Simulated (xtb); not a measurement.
S$_{2}$ (SMILES S=S), triplet, at a GFN2-xTB geometry, atoms displaced at random by about 0.05 Å a coordinate.

Input for xtb:
```
$ xtb mol.xyz --gfn 2 --uhf 2 --opt --json

# file mol.xyz
2

S      0.03389563     0.02577772    -0.92392376
S      0.00038857     0.02982537     0.92827046
```

Problem. What is the computed total energy at the end of the optimisation (xtb 6.7.1 with GFN2-xTB)?

Solution. -6.4765 Eh
